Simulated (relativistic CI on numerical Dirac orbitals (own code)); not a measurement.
These numbers are calculated, not measured: Dirac-Coulomb-Breit CI, orbitals from a KLI potential per configuration, model QED (radiative potential, 1s self-energy scaled to tabulated hydrogen-like ionisation energies up to Z = 110 and extrapolated), unscaled Slater integrals (own radial code, finite nucleus).

Configurations in the expansion (outside the closed core [Ne]): 3s2 3p2, 3s2 3p 3d, 3s 3p3, 3s2 3d2, 3p4, 3s 3p2 3d, 3p2 3d2, 3s 3p 3d2, 3p3 3d, 3s2 3d 4s, 3s2 3p 4s, 3s2 3d 4p, 3s2 3p 4p, 3s 3p 3d 4s, 3s2 3p 4d, 3s2 3p 4f, 3p3 4s, 3s 3p 3d 4p, 3s 3p2 4s, 3p3 4p, 3s2 4s2, 3s 3p2 4p, 3p2 3d 4s, 3s2 3p 5s, 3s2 4s 4p, 3s 3p2 4d, 3p2 3d 4p, 3s2 3p 5p, 3s 3p2 4f, 3s2 3p 5d, 3s2 4p2, 3s2 3p 5f, 3s2 3p 5g, 3s 3p 4s2, 3s2 3p 6s, 3s 3p 4s 4p. Levels of other configurations are missing.

At this charge energies of transitions that change n are usually good to better than 1 %, and those within a shell (Δn = 0) to a few per cent.

Outline of the computed level scheme of Og CV. Lowest level of each configuration: 3s2 3p2 3P_0 at 0.00 eV; 3s 3p3 3P°_2 at 4404.30 eV; 3s2 3p 3d 3F°_2 at 4470.70 eV; 3s 3p2 3d 3D_1 at 4809.58 eV; 3p4 3P_2 at 8880.63 eV; 3s2 3d2 3F_2 at 9085.95 eV; 3s 3p 3d2 5G°_2 at 9234.68 eV; 3p3 3d 3P°_0 at 9267.08 eV.

Some strong electric-dipole decays among the lowest 45 levels: 3s2 3d2 3P_0 → 3s2 3p 3d 3D°_1 (1.0e+15 s⁻¹); 3s2 3d2 3F_2 → 3s2 3p 3d 3D°_1 (6.4e+14 s⁻¹); 3s2 3p 3d 3D°_1 → 3s2 3p2 3P_0 (6.2e+14 s⁻¹); 3s 3p2 3d 3D_1 → 3s 3p3 1P°_1 (6.0e+14 s⁻¹); 3s2 3p 3d 3P°_1 → 3s2 3p2 3P_1 (5.0e+14 s⁻¹); 3s2 3p 3d 3D°_2 → 3s2 3p2 1D_2 (4.8e+14 s⁻¹); 3s2 3p 3d 3P°_0 → 3s2 3p2 3P_1 (4.3e+14 s⁻¹); 3s 3p2 3d 3P_0 → 3s 3p3 1P°_1 (4.3e+14 s⁻¹).

LS names give the leading component of a level, which can be under half, so a name can repeat, a term be missing and a line seem to break the LS rules.

The run behind this took 2.6 s of wall time on one thread (processor not recorded).
